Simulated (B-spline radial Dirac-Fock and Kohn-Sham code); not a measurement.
## K emission of Fm

System: the Fm atom, [Rn] 5f10 6d2 7s2 (not the ground configuration).

The run's input, task.json:

```json
{"items": [{
  "Z": 100,
  "q": 0,
  "cfg": [[1, 0, 2], [2, 0, 2], [2, 1, 6], [3, 0, 2], [3, 1, 6], [3, 2, 10], [4, 0, 2], [4, 1, 6], [4, 2, 10], [4, 3, 14], [5, 0, 2], [5, 1, 6], [5, 2, 10], [5, 3, 10], [6, 0, 2], [6, 1, 6], [6, 2, 2], [7, 0, 2]],
  "A": 257,
  "rrms": 5.8852,
  "do": ["binding", "quiet", "decay"],
  "holes": ["K", "L1", "L2", "L3", "M1", "M2", "M3", "M4", "M5", "N1", "N2", "N3", "N4", "N5", "N6", "N7"]
}]}
```

Command: `python xray_run.py task.json out`

Method: one-electron (LDA, Dirac) transition rates at Dirac-Fock energies. Computed with a radial B-spline solver.

```
line  multipole  energy (eV)  width (meV)  share (%)
K-L1         M1     114334.1          277      0.219
K-L2         E1     115277.6        38500       30.5
K-L3         E1     121052.1        59100       46.7
K-M1         M1     134702.9         89.5     0.0707
K-M2         E1     135132.6         6820       5.39
K-M3         E1     136502.6        13700       10.9
K-M4         E2     137163.3          290      0.229
K-M5         E2     137423.5          313      0.248
K-N1         M1     139959.1         27.0     0.0213
K-N2         E1     140158.6         1750       1.38
K-N3         E1     140533.6         3710       2.93
K-N4         E2     140846.4         90.6     0.0716
K-N5         E2     140913.0         98.7     0.0780
K-O2         E1     141545.0          457      0.361
K-O3         E1     141640.7          967      0.764
K-O4         E2     141765.7         21.3     0.0168
K-O5         E2     141780.1         23.0     0.0181
K-P2         E1     141886.7         83.6     0.0660
K-P3         E1     141903.4          157      0.124
```

The listed lines hold 100.0 % of the radiative rate. The radiative width is 127 eV in the length form and 130 eV in the velocity form; the two differ because the transition energies are not eigenvalue differences of the potential that gave the orbitals. Kα2/Kα1 is 0.652 and Kβ/Kα is 0.293.
